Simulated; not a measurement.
Reaction (formal hydrolysis of a C–N bond): `C[CH](N)[GaH2]` + H₂O → `C[CH](O)[GaH2]` + NH₃

Computed with an electronic-structure code on PBE0-D4/def2-TZVP structures; ΔE is electronic, products minus reactants. CBS: MP2 limit from def2 TZ/QZ plus the TZ coupled-cluster correction, frozen cores. This one scheme is used for every species. Functionals use def2-TZVPP. HSE06 is defined as in plane-wave codes. For Ga outer-core shells are correlated without core-valence functions, which leaves a few kJ/mol of doubt a bond. Scalar relativity is left out up to krypton. Each species was taken in one conformer, which may not be the lowest. Close contacts that the SMILES don't draw, and that count in the energies: Ga···N 2.54 Å in `C[CH](N)[GaH2]`; Ga···O 2.32 Å in `C[CH](O)[GaH2]`.

(1) Is it downhill or uphill in electronic energy at CCSD(T)/CBS, and by how much? (Best estimate.)

(2) What do these levels give: HSE06-D4, ωB97X-V, BLYP, HSE06, SCS-MP2/def2-QZVPP, HF/CBS(def2)? (Best estimate.)

Largest T1 diagnostic among the species: 0.014.

## Answers

(1) Computed: Uphill: ΔE = +2.8 kcal/mol.

(2) Computed: HSE06-D4 2.5, ωB97X-V 0.5, BLYP 0.6, HSE06 2.1, SCS-MP2/def2-QZVPP 2.3, HF/CBS(def2) -0.1 kcal/mol.

The D4 term adds +0.9 kcal/mol with B3LYP and +0.5 kcal/mol with PBE0; it sums over pairs of atoms, weighted by their polarisabilities, and B3LYP, whose exchange is more repulsive, gets the larger term. Leaving LDA and LC-ωPBE aside and taking each functional with its dispersion term where it has one, the values, not all of them listed here, spread over 2.5 kcal/mol, from B97M-V to revPBE-D4. LDA lies +1.4 kcal/mol from PBE without D4. At CCSD(T), def2-SVP lies −2.0 kcal/mol from the extrapolated value and def2-TZVPP −1.2 kcal/mol.

B3LYP here is the variant with VWN-RPA as its local correlation; programs differ in this.

Wall times of runs on species here (3 to 12 atoms): revPBE-D4/def2-TZVPP single point (4 runs), 0.2 to 3.7 s each on 2 threads; CCSD(T)/def2-TZVPP single point (4 runs), 0.3 to 11 s each on 2 threads, plus one NVIDIA H100 GPU for 2 of the runs; wB97X-V/def2-TZVPP single point (4 runs), 0.5 to 13 s each on 2 threads; PBE0-D4/def2-TZVP vibrational analysis (4 runs), 0.8 s to 2 min each on 2 threads, plus one NVIDIA H100 GPU for 2 of the runs. The processor was AMD EPYC 7R13 (where recorded). Some hosts and some GPUs were shared with other jobs. The program was a development build.
